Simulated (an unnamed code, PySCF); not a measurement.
C2H7NOTe (SMILES CN(C)[Te]O), singlet, geometry from GFN2-xTB (all electrons, no relativity). Base run: CASSCF(4,5)/STO-3G run with PySCF.

Input for PySCF:
```python
from pyscf import gto, scf, mcscf
import numpy

mol = gto.M(
    atom='''
Te    0.622655    0.186721    0.365313
O     0.087637    2.030316   -0.144400
H    -0.697136    2.298747    0.336448
N    -1.060628   -0.585386   -0.497960
C    -1.790687   -1.550195    0.290557
C    -0.920982   -1.017391   -1.869982
H    -2.799970   -1.643131   -0.118233
H    -1.331406   -2.546761    0.283552
H    -1.860309   -1.200185    1.318978
H    -0.420745   -1.989105   -1.966462
H    -1.916201   -1.102665   -2.313183
H    -0.358991   -0.265686   -2.419929
''',
    basis='sto-3g',
    charge=0,
    spin=0,
    verbose=4,
)

mf = scf.RHF(mol)
mf.kernel()
mc = mcscf.CASSCF(mf, 5, 4)
mc.fix_spin_(ss=0.0)
mc.kernel()
occ = numpy.linalg.eigvalsh(mc.fcisolver.make_rdm1(mc.ci, mc.ncas, mc.nelecas))[::-1]
ss = mc.fcisolver.spin_square(mc.ci, mc.ncas, mc.nelecas)[0]
print('natural occupations', occ.round(4), ' <S^2>', round(ss, 4))
```

Programs used: unnamed code, PySCF; a row that names a program was run with it.

Each row names what was changed in the base input (with any setting that the change needs).

```csv
change,ΔE vs base (mEh),natural occupations,<S^2> of the state
base,0.000,1.95 1.94 0.06 0.04 0.00,0.00
orbitals = fixed (CASCI),___,2.00 1.99 0.02 0.00 0.00,0.00
conv_tol = 1e-5,0.000,1.95 1.94 0.06 0.04 0.00,0.00
start = MP2 natural orbitals,0.015,1.96 1.94 0.06 0.04 0.00,0.00
solver = newton,0.000,1.95 1.94 0.06 0.04 0.00,0.00
fix_spin_ = off,0.000,1.95 1.94 0.06 0.04 0.00,0.00
code = unnamed,-7.986,-,-
correction = SC-NEVPT2,-174.5,1.95 1.94 0.06 0.04 0.00,0.00
orbitals = fixed (CASCI); correction = SC-NEVPT2,___,2.00 1.99 0.02 0.00 0.00,0.00
state_average = 2 states,26.347,-,-
"active space = 2 electrons, 4 orbitals",___,___,0.00
```

### Question
Some entries are withheld; supply them.

### Answer

- orbitals = fixed (CASCI), ΔE vs base (mEh): 39.648
- orbitals = fixed (CASCI); correction = SC-NEVPT2, ΔE vs base (mEh): -165.7
- active space = 2 electrons, 4 orbitals, ΔE vs base (mEh): 19.752
- active space = 2 electrons, 4 orbitals, natural occupations: 1.94 0.06 0.00 0.00

Active orbitals are taken around the Fermi level unless the row says otherwise; CASSCF can end in different local minima, and two programs can end on different orbitals. State-averaged rows give the lowest state.
